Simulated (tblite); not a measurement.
Species: C2H6S2Si.
Numbering: `[CH2:1]=[CH:2][S:3][SiH2:4][SH:5]` (hydrogens: H6, H7 on C1; H8 on C2; H9, H10 on Si4; H11 on S5)

Geometry (GFN2-xTB, Å), atoms numbered from 1 in this order:
```xyz
11
C2H6S2Si angstrom
C     -2.1621    0.7410   -0.9385
C     -1.2694    0.3077   -0.0676
S      0.4509    0.6506   -0.2221
Si     1.2351   -0.7613    1.1948
S      3.3521   -0.4805    1.2364
H     -3.2098    0.5316   -0.8102
H     -1.8747    1.3165   -1.8007
H     -1.5347   -0.2686    0.8042
H      0.6765   -0.4710    2.5071
H      0.9418   -2.1128    0.7450
H      3.3997    0.5495    0.4053
```

Computed with GFN2-xTB (tblite): harmonic, unscaled wavenumbers at the GFN2-xTB geometry, gas phase. This tight-binding method is rough: wavenumbers can miss measured ones by several per cent, in bad cases by 10 to 20. Modes of hydrogen on silicon and sulfur can be 10 to 20 % off. One conformer, not necessarily the lowest.

Harmonic wavenumbers (cm⁻¹): 35.9, 52.1, 96.4, 101.9, 175.6, 342.7, 475.1, 507.4, 547.1, 555.0, 570.5, 664.8, 715.6, 747.8, 773.7, 853.5, 986.1, 1012.8, 1253.2, 1374.7, 1654.0, 2312.4, 2339.8, 2468.5, 3074.2, 3110.4, 3145.0.

A = 9914, B = 1012, C = 930.1 MHz; mass 121.968 u (most abundant isotopes); point group C1, symmetry number 1.

What is the zero-point energy?

½Σν̃ = 14973 cm⁻¹ = 179.12 kJ/mol.

Entropy at 273.15 K, 1 bar (ideal gas, RRHO, classical rotation)?

Translation 166.95, rotation 115.79, vibration 97.71: S = 380.4 J/(mol K).

And Cp and H(273.15 K) − H(0)?

Cp = 119.13 J/(mol K), of which vibrations give 85.87 (their classical limit is 27 R = 224.5); H(273.15 K) − H(0) = 21.91 kJ/mol without the zero-point energy, 12.82 from vibrations.

How do the functions run with temperature in this model?

| T (K) | S (J/(mol K)) | Cp (J/(mol K)) | H − H(0) (kJ/mol) | G − H(0) (kJ/mol) | ln q(vib) |
| --- | --- | --- | --- | --- | --- |
| 50 | 244.6 | 58.0 | 2.24 | -9.99 | 0.82 |
| 100 | 289.3 | 71.3 | 5.50 | -23.43 | 2.19 |
| 298.15 | 391.2 | 125.4 | 24.97 | -91.66 | 6.62 |
| 373.15 | 421.1 | 141.8 | 35.01 | -122.13 | 8.11 |
| 500 | 465.7 | 162.7 | 54.39 | -178.45 | 10.50 |
| 750 | 537.2 | 190.0 | 98.74 | -304.19 | 14.74 |
| 1000 | 594.5 | 208.1 | 148.64 | -445.90 | 18.43 |

q(vib) and H(0) count from the zero-point level.

What must be added to the electronic energy to get the Gibbs energy at 273.15 K and 1 bar?

ZPE + [H(273.15 K) − H(0)] − T·S = 179.12 + 21.91 − 103.92 = 97.11 kJ/mol.

Hindered rotation and anharmonicity are outside this model. Other conformers, if any are populated, would add a mixing term that is left out. The structure is chiral; the term R ln 2 for an equal mix with its mirror image is left out.

The GFN2-xTB harmonic vibrations run behind this (11 atoms in its input) took 0.5 s of wall time on one thread of Arm Neoverse N1. The host was shared, so the time is rough.
